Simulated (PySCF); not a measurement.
**How the electrostatic solvation energy scales with the dielectric constant**

System: C3H11BOSi (SMILES C[SiH2]OB(C)C), singlet, at a GFN2-xTB geometry. Level: HF/6-31G (PySCF). Sums are taken with unrounded values, so a last digit can differ.

IEF-PCM at a fixed geometry gives E(solvent) - E(gas) = -1.59 kcal/mol in dichloromethane (ε = 8.93). Other solvents: chloroform (ε = 4.7113), n-hexane (ε = 1.8819).

Problem. Estimate the other solvents by scaling with f(ε) = (ε - 1)/(2ε + 1) (Onsager, for a dipole).

Solution. f = 0.4205 for dichloromethane; each estimate is -1.59 × f(ε)/0.4205.
| solvent | f(ε) | estimate (kcal/mol) | IEF-PCM run (kcal/mol) |
|---|---|---|---|
| chloroform | 0.3561 | -1.35 | -1.31 |
| n-hexane | 0.1851 | -0.70 | -0.64 |
The scaling leaves out higher multipoles, the cavity's shape and the solute's polarisation. Cavity and dispersion terms are in neither column.
